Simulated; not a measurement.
Correlation energies from several functionals, in hartree. Species: No2+ [Rn] 5f14; Zn [Ar] 3d10 4s2; As [Ar] 3d10 4s2 4p3. Method: non-relativistic Kohn-Sham, exchange-only PBE, spin-polarised, spherical densities, point nucleus; computed with a radial shooting solver on a logarithmic mesh with Libxc functionals. Every spin shell is full or empty, so the densities are truly spherical. Functionals are evaluated on that one density, not self-consistently.

[
 {"functional": "PW92", "No2+": "-10.910", "Zn": "-2.6508", "As": "-2.9249"},
 {"functional": "PZ", "No2+": "-10.924", "Zn": "-2.6467", "As": "-2.9193"},
 {"functional": "Wigner", "No2+": "-5.4567", "Zn": "-1.5837", "As": "-1.6697"},
 {"functional": "P86", "No2+": "-7.3567", "Zn": "-1.5934", "As": "-1.7704"},
 {"functional": "OP (B88)", "No2+": "-5.5370", "Zn": "-1.3738", "As": "-1.4948"},
 {"functional": "TPSS", "No2+": "-6.5768", "Zn": "-1.4032", "As": "-1.5583"},
 {"functional": "revTPSS", "No2+": "-6.6215", "Zn": "-1.4275", "As": "-1.5834"},
 {"functional": "r2SCAN", "No2+": "-6.6463", "Zn": "-1.4325", "As": "-1.5790"}
]

Time and hardware: 3 timed runs behind this took 0.15 to 0.27 s of wall time each, on one thread (processor not recorded).
